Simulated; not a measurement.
Cm XCII, configuration [He] 2s2 2p1 (the NIST ground configuration).

Method: Dirac Kohn-Sham, exchange-only PBE, spin-unpolarised, spherical densities, finite nucleus; open shells fill j = l - 1/2 first; Fermi nuclear charge, rms radius 5.8153 fm; computed with a radial shooting solver on a logarithmic mesh with Libxc functionals.

Energy parts (hartree):
part                   energy
total             -14630.6764
kinetic            20633.5294
electron-nucleus  -35549.8858
Hartree              405.3221
exchange            -119.6421

Orbitals (lengths in bohr, moments of r in powers of bohr):
orbital  occ.  eigenvalue (hartree)      <r>       <r^4>
1s1/2       2             -5183.025  0.01277   1.535e-07
2s1/2       2             -1301.985  0.05127  0.00001791
2p1/2       1             -1287.947  0.04095   9.727e-06
2p3/2       0             -1098.535  0.05100  0.00001911
3s1/2       0             -547.8071   0.1232   0.0004542
3p1/2       0             -543.4219   0.1133   0.0003535
3p3/2       0             -487.9160   0.1279   0.0005490

The highest occupied level is 2p1/2 at -35047 eV. The density falls to 0.001 e/bohr^3 at r = 0.22 bohr. For comparison, the ionisation energy in NIST's Atomic Spectra Database is 35200 eV (theoretical). In exact Kohn-Sham theory the highest level is minus the ionisation energy, but local and semilocal functionals leave it too shallow, through self-interaction and a potential that decays too fast; potentials with the right tail come closer.

Beside tabulated values, note that spin-unpolarised runs miss the spin-polarisation part of the exchange energy of open shells.

Run time: the run behind this took 0.03 s on one thread (processor not recorded).
